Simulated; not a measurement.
C₄H₆Te, SMILES `C=C[Te]C=C` at its PBE0-D4/def2-TZVP geometry, where that method's forces vanish. Charge 0, multiplicity 1. Te takes the def2 core potential.

```xyz
11

C    -1.4083   -1.1096    2.1901
C    -0.9002   -0.6666    1.0491
Te    0.7884    0.5437    0.8660
C     0.7271    0.5854   -1.2182
C     1.5999    1.2037   -2.0006
H    -0.9754   -0.8783    3.1575
H    -2.2958   -1.7335    2.1919
H    -1.3597   -0.9182    0.0972
H    -0.1140    0.0413   -1.6391
H     1.4875    1.1770   -3.0793
H     2.4505    1.7552   -1.6145
```

Task: What forces (eV/Å) does r2SCAN-D4/def2-TZVPP give on these atoms in the Gaussian-basis code of the program? (An estimate is asked.)

Result: Computed: 
```
C1  -0.088 -0.079  0.224
C2  -0.026 -0.006 -0.161
Te3  0.081  0.054  0.088
C4  -0.135 -0.090 -0.008
C5   0.173  0.122 -0.140
H6  -0.007 -0.004 -0.015
H7   0.012  0.009 -0.005
H8   0.016  0.012 -0.014
H9  -0.009 -0.007  0.021
H10 -0.002 -0.002  0.016
H11 -0.013 -0.008 -0.007
```

Wall times of runs on this molecule (11 atoms): PBE0-D4/def2-TZVPP single point, 3.3 s; r2SCAN-D4/def2-TZVPP single point, 6 s; PBE0-D4/def2-TZVP relaxation, 27 s; PBE0-D4/def2-TZVP vibrational analysis, 3.2 min. They ran on 4 threads of Arm Neoverse V1. The hosts were shared, and the program was a development build.
